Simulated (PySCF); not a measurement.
Molecule: pivaloyl fluoride, C5H9FO.

Structure with atom numbers: `[CH3:1][C:2]([CH3:3])([CH3:4])[C:5](=[O:6])[F:7]` (H(Xn): hydrogen on atom n).

Geometry PBE0-D3(BJ)/def2-SVP throughout; GIAO in PySCF 2.14.0 with density-fitted response routines, gas phase, one conformer, non-relativistic; equivalent atoms averaged; functional PBE0.

Q: How do the shifts δ (against TMS, H2O, CFCl3 at the same level) depend on the basis set? (ppm; last column core-seconds on 1 thread of an Arm Neoverse V1, shared host)

A: 
```csv
basis set,functions,C5,C2,C1/C3/C4,O6,F7,H(C1)/H(C3)/H(C4),core-s
pcSseg-0,81,189.1,39.9,30.1,496.9,28.4,1.50,7.1
cc-pVDZ,143,166.2,41.1,27.6,417.8,24.2,1.12,15
def2-SVP,143,166.1,36.2,26.7,419.3,33.2,1.09,14
aug-cc-pVDZ,242,168.8,41.4,26.1,404.5,20.0,1.27,33
def2-TZVP,271,175.4,40.7,27.5,431.3,25.0,1.18,40
```

Q: Which nucleus moves most, in ppm?

A: O6 (carbonyl oxygen): from 404.5 ppm with aug-cc-pVDZ to 496.9 ppm with pcSseg-0. The smallest spread is 0.42 ppm, at H(C1)/H(C3)/H(C4). Proton shifts span only some 12 ppm, so a few tenths of a ppm matter as much there as several ppm in carbon.

Q: Taking the largest basis, def2-TZVP (271 functions), as the yardstick, rank the others by their worst heavy-atom deviation.

A: def2-SVP 12.1 ppm (143 functions), cc-pVDZ 13.5 ppm (143 functions), aug-cc-pVDZ 26.9 ppm (242 functions), pcSseg-0 65.6 ppm (81 functions).

A small basis that lands close on one nucleus may do so by chance; judge by the trend and by all nuclei.
